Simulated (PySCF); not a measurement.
# NMR parameters of (MeGe)4S6 adamantane

(MeGe)4S6 adamantane, C4H12Ge4S6, point group C1.

Bonds: Ge1-C2, Ge1-S3, Ge1-S9, Ge1-S13, S3-Ge4, Ge4-C5, Ge4-S6, Ge4-S14, S6-Ge7, Ge7-C8, Ge7-S9, Ge7-S10, S10-Ge11, Ge11-C12, Ge11-S13, Ge11-S14. C2 carries H15, H16, H17; C5 carries H18, H19, H20; C8 carries H21, H22, H23; C12 carries H24, H25, H26.

GIAO calculations in PySCF 2.14.0 with density-fitted response routines on the PBE0-D3(BJ)/def2-SVP structure: isolated species, non-relativistic, equivalent atoms averaged; basis pcSseg-1 (pcSseg-2 on Ge).

(1) Give the isotropic shieldings (ppm) with PBE0.

(2) And the chemical shifts, against references computed in the same way?

Results:

(1) 
```
                                          atoms                        environment   PBE0
                               Ge1/Ge4/Ge7/Ge11         germanium bonded to C, 3 S   1204
                           S3/S6/S9/S10/S13/S14              sulfur bonded to 2 Ge    563
                                   C2/C5/C8/C12           carbon bonded to Ge, 3 H  170.0
H15/H16/H17/H18/H19/H20/H21/H22/H23/H24/H25/H26  hydrogen on a carbon bonded to Ge  30.23
                             HOMO–LUMO gap (eV)                                  –   6.17
```

(2) 
```json
{"atoms": "S3/S6/S9/S10/S13/S14", "nucleus, reference": "³³S, CS2", "PBE0": "-67"}
{"atoms": "C2/C5/C8/C12", "nucleus, reference": "¹³C, TMS", "PBE0": "14.5"}
{"atoms": "H15/H16/H17/H18/H19/H20/H21/H22/H23/H24/H25/H26", "nucleus, reference": "¹H, TMS", "PBE0": "1.04"}
```

Relativistic effects, spin–orbit coupling among them, are left out; they matter for Ge and for the light atoms bonded to it.

The PBE0/pcSseg-1 Ge:pcSseg-2 NMR shielding run behind this (26 atoms in its input) took 6 min of wall time on 2 threads of Intel Xeon Platinum 8581C, with a peak memory of 5.9 GiB. The host was shared with other jobs.
